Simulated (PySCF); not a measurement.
Several orderings of computed values.

Each SMILES stands for a single optimised conformer of the isolated species, non-relativistic unless stated; the electronic structure was computed with PySCF and density fitting.

The conformers computed, where there is a choice (atom-mapped SMILES and torsion angles):
- `[CH3:1][C@H:2]([C:3](=[O:4])[CH2:5][SiH3:6])[C:7]([F:8])([F:9])[F:10]`: C1–C2–C3–O4 -31°, C2–C3–C5–Si6 -90°, C1–C2–C7–F8 -61°
- `[CH2:1]=[CH:2][Si@@:3]1([Cl:4])[CH2:5][SiH2:6][C@@H:7]1[F:8]`: C1–C2–Si3–Cl4 -2°
- `[CH2:1]=[C:2]([F:3])[C@@H:4]1[SiH2:5][CH2:6][Si@H:7]1[Cl:8]`: C1–C2–C4–Si5 -125°
- `[SiH3:1][NH:2][SiH2:3][c:4]1[cH:5][cH:6][cH:7][cH:8][n:9]1`: Si1–N2–Si3–C4 -171°, N2–Si3–C4–C5 -173°
- `[CH3:1][CH:2]([CH3:3])[NH:4][SiH2:5][NH:6][SiH2:7][C:8]#[N:9]`: C1–C2–N4–Si5 -149°, C2–N4–Si5–N6 55°, N4–Si5–N6–Si7 -172°, Si5–N6–Si7–C8 -69°
- `[CH3:1][O:2][Si@@H:3]([CH:4]=[O:5])[C@@H:6]([CH3:7])[F:8]`: C1–O2–Si3–C4 -176°, O2–Si3–C4–O5 179°, O2–Si3–C6–C7 -60°
- `[SiH3:1][S:2][C:3]1=[CH:4][C@@:5]2([SiH3:6])[CH:7]=[CH:8][C@@H:9]12`: Si1–S2–C3–C4 1°
- `[CH3:1][CH2:2][O:3][C@@H:4]1[SiH2:5][C@@:6]1([F:7])[CH:8]([F:9])[F:10]`: C1–C2–O3–C4 180°, C2–O3–C4–Si5 155°, Si5–C6–C8–F9 -63°
- `[CH:1]#[C:2][SiH2:3][C@H:4]([SiH3:5])[O:6][C:7]([F:8])([F:9])[F:10]`: C2–Si3–C4–Si5 180°, Si3–C4–O6–C7 -129°, C4–O6–C7–F8 -179°
- `[CH3:1][C:2](=[S:3])[C:4]1=[CH:5][SiH2:6][CH:7]=[CH:8][SiH2:9]1`: C1–C2–C4–C5 12°

The conformers of `C=C[Si@@]1(Cl)O[Si@H](C)[SiH2][SiH2]1` and `F[C@@H](Cl)[C@@H]1C=C[SiH2][SiH2]1` aren't listed.

(1) Rank by smallest rotational constant, lowest first (GFN2-xTB).
A. `Cl[Si@]1([C@H]([SiH2]C1)F)C=C`
B. `CC(C)N[SiH2]N[SiH2]C#N`
C. `CO[Si@@H](C=O)[C@@H](C)F`
D. `C=C(F)[C@@H]1[SiH2]C[Si@H]1Cl`
E. `[C@H](C(=O)C[SiH3])(C)C(F)(F)F`
F. `[SiH3]N[SiH2]c1ccccn1`

(2) Rank by HOMO energy, lowest first (PBE0/pcSseg-1 at GFN2-xTB geometries).
A. `C(F)(F)(F)[C@H](C)C(=O)C[SiH3]`
B. `O1[Si@H](C)[SiH2][SiH2][Si@]1(C=C)Cl`
C. `[C@H]1(OCC)[C@](F)(C(F)F)[SiH2]1`
D. `[SiH3]N[SiH2]c1ccccn1`
E. `S([SiH3])C1=C[C@]2(C=C[C@@H]12)[SiH3]`

(3) Rank by lowest singlet excitation, lowest first (TDDFT CAM-B3LYP/def2-SVPD at GFN2-xTB geometries).
A. `CO[Si@@H](C=O)[C@@H](C)F`
B. `C=C[Si@@]1([C@H]([SiH2]C1)F)Cl`
C. `C(F)([C@H]1[Si@H](Cl)C[SiH2]1)=C`
D. `F[C@@H](Cl)[C@@H]1C=C[SiH2][SiH2]1`

(4) Rank by HOMO–LUMO gap, highest first (PBE0/pcSseg-1 at GFN2-xTB geometries).
A. `C#C[SiH2][C@@H](OC(F)(F)F)[SiH3]`
B. `C[C@H](C(=O)C[SiH3])C(F)(F)F`
C. `[SiH3]SC1=C[C@@]2([SiH3])C=C[C@@H]12`
D. `[SiH3]N[SiH2]C1=CC=CC=N1`
E. `C=C[Si@@]1(Cl)O[Si@H](C)[SiH2][SiH2]1`
F. `CCO[C@@H]1[SiH2][C@@]1(F)C(F)F`
G. `CC(=S)C1=C[SiH2]C=C[SiH2]1`

(5) Give the two extremes of that set in kcal/mol.

(6) Rank by dipole moment, lowest first (PBE0/pcSseg-1 at GFN2-xTB geometries).
A. `CC(C)N[SiH2]N[SiH2]C#N`
B. `C[C@@H](C(F)(F)F)C(C[SiH3])=O`
C. `[SiH3]SC1=C[C@@]2([SiH3])C=C[C@@H]12`
D. `CC(=S)C1=C[SiH2]C=C[SiH2]1`
E. `[SiH3]N[SiH2]c1ccccn1`

(7) By how much do the two ends of that ranking differ?

Answers

(1) B (0.425 GHz), F (0.475 GHz), E (0.625 GHz), D (0.684 GHz), A (0.769 GHz), C (0.935 GHz).

(2) A (-7.70 eV), B (-7.58 eV), C (-7.24 eV), D (-7.09 eV), E (-6.33 eV).

(3) A (3.17 eV), B (5.80 eV), C (5.91 eV), D (6.41 eV).

(4) A (7.75 eV), F (6.97 eV), B (6.66 eV), E (6.46 eV), D (6.04 eV), C (5.83 eV), G (3.72 eV).

(5) `CC(=S)C1=C[SiH2]C=C[SiH2]1`: 86 kcal/mol; `C#C[SiH2][C@H]([SiH3])OC(F)(F)F`: 179 kcal/mol.

(6) C (1.23 D), D (2.54 D), E (2.76 D), B (3.28 D), A (4.93 D).

(7) By 3.70 D, between `CC(C)N[SiH2]N[SiH2]C#N` and `[SiH3]SC1=C[C@@]2([SiH3])C=C[C@@H]12`.

Wall-clock times: TDDFT CAM-B3LYP/def2-SVPD (4 runs, 16 to 17 atoms), 74 s to 2.1 min each; PBE0/pcSseg-1 NMR shielding (8 runs, 17 to 22 atoms), 56 s to 2.8 min each. They ran on one thread of various Arm Neoverse and Intel Xeon processors. Each time covers all that its run computed. The hosts were shared with other jobs, which can slow a run.
